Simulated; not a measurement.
## Reading a saddle point

A first-order saddle point of CH5ClMgO, singlet, PBE0-D4/def2-TZVP, with one imaginary mode of 1073i cm⁻¹:

| atom | x (Å) | y (Å) | z (Å) |
| --- | --- | --- | --- |
| Mg1 | -0.9724 | 0.1074 | 1.5148 |
| O2 | 0.0638 | -0.0115 | -0.0668 |
| C3 | 0.5112 | 0.0694 | -1.3938 |
| Cl4 | -2.8494 | 0.7374 | 2.4454 |
| H5 | 0.6842 | -0.4852 | 0.8697 |
| H6 | 0.6794 | -0.7014 | 1.9009 |
| H7 | 0.6863 | -0.9288 | -1.8067 |
| H8 | 1.4400 | 0.6446 | -1.4557 |
| H9 | -0.2431 | 0.5681 | -2.0078 |

Computed with an electronic-structure code (basis: def2-TZVPP and def2-QZVPP); correlated methods freeze the cores. The outer core shell of Li, Na, Mg and K is correlated. The def2 sets are not built for correlating such inner shells, so the correlated values are less sure here. Extrapolation: Hartree–Fock as exp(−7.88 √X), correlation as X^−2.97.

Question: Which contacts change along the imaginary mode, and what lies on either side? (A judgement: the text doesn't fix the answer.)

Answer: The calculation gives: The step is CH₃ClMgO ([CH3][O][Mg][Cl]) + H₂ → MgHCl ([MgH][Cl]) + CH₄O ([CH3][OH]) (still joined by a long Mg–O bond), with the molecules in contact on both sides. Shortening one way: Mg1–H6, O2–H5; lengthening the same way: Mg1–O2, H5–H6.
| pair | one side (Å) | saddle (Å) | other side (Å) |
| --- | --- | --- | --- |
| Mg1–H6 | 2.26 | 1.88 | 1.71 |
| O2–H5 | 2.59 | 1.22 | 0.96 |
| Mg1–O2 | 1.76 | 1.89 | 2.05 |
| H5–H6 | 0.76 | 1.05 | 3.06 |

Question: Which side is lower, and how far does the saddle lie above each? (An estimate is asked for; the value comes from the calculation.)

Answer: By the calculation: The side with Mg1–O2, H5–H6 short is lower by 0.130 eV; the saddle lies 0.722 eV above it and 0.592 eV above the other (CCSD(T) at an estimated basis limit (MP2 extrapolated from triple and quadruple zeta, plus CCSD(T) − MP2 in triple zeta); electronic energies).

No T1 diagnostic of these runs exceeds 0.011.

Labels in which every atom is bracketed show which atoms are joined, not bond orders.

For scale, one of the runs: CCSD(T)/def2-TZVPP, 206 basis functions, launched by `dft run in.yaml --threads 4 --pin off --events-out ev --progress --plain --max-ram 9574MiB`. Hardware: 4 CPU threads of an Intel Xeon Platinum 8259CL, shared host. Wall time 50 s; peak host memory 3 GiB.
